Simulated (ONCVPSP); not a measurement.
Reading a pseudo-wave (curium (Cm))

Columns: radius, all-electron u(r) and pseudo u(r) of the 6d shell (level -14.52 eV) of curium in the configuration [Xe] 4f14 5d10 5f7 6s2 6p6 6d1; PBE, scalar-relativistic, ONCV scheme, ONCVPSP 4.0.1.

```tsv
r (bohr)	all-electron	pseudo
0.224	0.1832	0.0037
0.448	-0.1283	0.0276
0.672	-0.3018	0.0853
0.896	-0.1022	0.1785
1.120	0.1793	0.2975
1.344	0.4094	0.4246
1.568	0.5623	0.5399
1.792	0.6478	0.6276
2.016	0.6827	0.6790
2.240	0.6826	0.6937
2.464	0.6594	0.6779
2.688	0.6221	0.6405
2.912	0.5767	0.5909
3.136	0.5275	0.5365
3.360	0.4774	0.4820
3.584	0.4281	0.4301
3.808	0.3810	0.3816
4.032	0.3367	0.3368
4.256	0.2958	0.2958
4.480	0.2584	0.2584
4.704	0.2247	0.2247
4.928	0.1944	0.1944
5.152	0.1675	0.1675
5.376	0.1438	0.1438
5.600	0.1230	0.1230
5.824	0.1048	0.1048
```

(1) How many radial nodes do the two functions have?

(2) At about which radius was the pseudo-wave matched?

(3) Is the pseudo-wave norm-conserving?

## Answers

(1) The all-electron 6d function has n − l − 1 = 3 (the table is too coarse to show those close to the nucleus); the pseudo-wave has 0, since the states of the same l below it are removed with the core.

(2) 4.48 bohr. The columns agree to 0.0005 from 4.03 bohr on; several derivatives are matched, so the curves merge somewhat inside the radius.

(3) Yes: the ONCV scheme keeps the norm inside the radius equal to the all-electron one, which fixes the energy derivative of the logarithmic derivative at the level.

Time and hardware: the ONCVPSP run behind this took 4.6 s (wall time) on one thread (processor not recorded).
